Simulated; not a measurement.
Problem. The mean radii <r> (bohr) of the occupied orbitals of an atom or ion are listed with their occupations. Method: scalar-relativistic Kohn-Sham, OLYP, spin-unpolarised, spherical densities, point nucleus; computed with a radial shooting solver on a logarithmic mesh with Libxc functionals.

| orbital | occ. | <r> |
|---|---|---|
| 1s | 2 | 0.01196 |
| 2s | 2 | 0.05020 |
| 2p | 6 | 0.04811 |
| 3s | 2 | 0.1299 |
| 3p | 6 | 0.1364 |
| 3d | 10 | 0.1246 |
| 4s | 2 | 0.2788 |
| 4p | 6 | 0.3045 |
| 4d | 10 | 0.3145 |
| 4f | 14 | 0.3039 |
| 5s | 2 | 0.5635 |
| 5p | 6 | 0.6375 |
| 5d | 10 | 0.7252 |
| 6s | 2 | 1.129 |
| 5f | 7 | 0.8976 |
| 6p | 2 | 1.310 |

Name the element and its charge.

Solution. Z = 100, fermium, charge +11: Fm11+ in [Hg] 5f7 6p2. The 1s radius gives Z: for a bare nucleus <r> = (2 gamma + 1)/(2Z) with gamma = sqrt(1 - (Z/c)^2), 0.01184 bohr for Z = 100, and screening makes it slightly larger (0.01196 here). The occupations add up to 89, and the charge is Z minus that.

Timing: the run behind this took 0.19 s (wall time) on one thread (processor not recorded).
